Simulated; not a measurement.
Q: Charge is removed step by step from the 1s1/2 level of In, starting from [Kr] 4d10 5s2 5p1. Calculated with a radial shooting solver on a logarithmic mesh with Libxc functionals: Dirac Kohn-Sham, LDA (Slater exchange, Perdew-Wang correlation), spin-unpolarised, spherical densities, point nucleus; open shells are shared between the two j in proportion to 2j + 1. At the starting occupation the eigenvalue is -27704 eV. Estimate the energy to remove one whole electron from this level, the eigenvalue at the end, and how far E(n) bends from a straight line.

A: Delta-SCF 28030 eV; final eigenvalue -28353 eV; the deviation from the straight line is -81.258 eV at 0.5 electron removed, the largest on the grid computed. Slater's transition state (half an electron removed) gives 28030 eV. Integrating minus the eigenvalue over the occupation (Janak's theorem) gives 28030 eV. The mean slope of the eigenvalue, de/dn, is 650 eV per electron.

Timing: 9 timed runs behind this needed 0.14 to 0.15 s of wall time each (median 0.14 s), on one thread (processor not recorded).
